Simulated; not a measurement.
Results of a calculation; reference values are marked as such.
The uranium ion U4+, configuration [Hg] 5f2 6p5.5 7p0.5 (fractional occupations, a model configuration).

Level of theory: non-relativistic Kohn-Sham, LDA (Slater exchange, VWN5 correlation), spin-polarised, spherical densities, point nucleus; open shells are filled with parallel spins first (spin-orbit coupling, left out, can overturn this in heavy ions); relativity is left out, which matters for an element this heavy (a radial shooting solver on a logarithmic mesh with Libxc functionals).

Energy parts (eV):
total: -698110.09
kinetic: 697917.53
electron-nucleus: -1652631.92
Hartree: 268130.03
exchange-correlation: -11525.74

Orbitals (lengths in bohr, moments of r in powers of bohr; r(max) is where P^2 peaks):
orbital  occ.  eigenvalue (eV)   <1/r>   r(max)      <r^2>      <r>
1s up       1        -100434.9   91.40  0.01092  0.0003612  0.01644
1s down     1        -100434.8   91.40  0.01092  0.0003612  0.01644
2s up       1        -17452.01   21.67  0.05908   0.005546  0.06882
2s down     1        -17451.96   21.67  0.05908   0.005546  0.06882
2p up       3        -16889.48   21.72  0.04570   0.004071  0.05802
2p down     3        -16889.44   21.72  0.04570   0.004071  0.05802
3s up       1        -4427.326   8.529   0.1597    0.03344   0.1714
3s down     1        -4427.032   8.530   0.1597    0.03344   0.1714
3p up       3        -4151.413   8.497   0.1496    0.03049   0.1625
3p down     3        -4151.137   8.497   0.1496    0.03049   0.1625
3d up       5        -3634.316   8.449   0.1165    0.02307   0.1408
3d down     5        -3634.102   8.449   0.1165    0.02307   0.1408
4s up       1        -1145.586   3.859   0.3485     0.1507   0.3661
4s down     1        -1145.404   3.859   0.3485     0.1506   0.3661
4p up       3        -1018.382   3.784   0.3451     0.1512   0.3654
4p down     3        -1018.192   3.784   0.3451     0.1512   0.3654
4d up       5        -780.8404   3.634   0.3325     0.1502   0.3617
4d down     5        -780.6296   3.634   0.3325     0.1501   0.3616
4f up       7        -451.7817   3.397   0.2819     0.1419   0.3487
4f down     7        -451.5019   3.397   0.2820     0.1418   0.3486
5s up       1        -282.6939   1.794   0.7171     0.6368   0.7554
5s down     1        -281.5705   1.796   0.7166     0.6355   0.7546
5p up       3        -233.4673   1.705   0.7393     0.6950   0.7876
5p down     3        -232.2815   1.707   0.7387     0.6935   0.7866
5d up       5        -147.4160   1.506   0.7955     0.8671   0.8750
5d down     5        -146.0983   1.509   0.7945     0.8648   0.8737
6s up       1         -74.1671  0.8015    1.508      2.903    1.617
6s down     1         -72.8836  0.7974    1.511      2.927    1.623
6p up       3         -59.2581  0.7263    1.633      3.502    1.773
6p down   2.5         -58.1071  0.7215    1.638      3.537    1.782
5f up       2         -50.3780   1.073   0.9814      1.717    1.208
5f down     0         -48.9337   1.072   0.9792      1.730    1.212
6d up       0         -36.5601  0.5675    2.008      5.638    2.242
6d down     0         -35.6851  0.5629    2.020      5.698    2.255
7s up       0         -29.1471  0.3866    3.163      12.03    3.299
7s down     0         -28.3877  0.3857    3.168      12.15    3.313
7p up     0.5         -24.5369  0.3483    3.526      14.85    3.664
7p down     0         -23.8059  0.3457    3.544      15.14    3.697
6f up       0         -17.8174  0.3398    3.400      15.64    3.735
6f down     0         -17.1730  0.3358    3.420      16.15    3.791

The highest occupied level is 7p up at -24.537 eV. The configuration is held as typed, so some empty levels lie below it. Virial ratio -V/T = 2.00028. Summed over all electrons, <r^2> = 55.35 bohr^2, which gives a Langevin (diamagnetic) susceptibility term of -43.8 x 10^-6 cm^3/mol. The spin density at the nucleus is -0.518 e/bohr^3 (1s -0.057, 2s -0.117, 3s -0.212, 4s -0.039, 5s -1.321, 6s 1.229).

Run time: the calculation behind this took 0.3 s of wall time on one thread (processor not recorded).
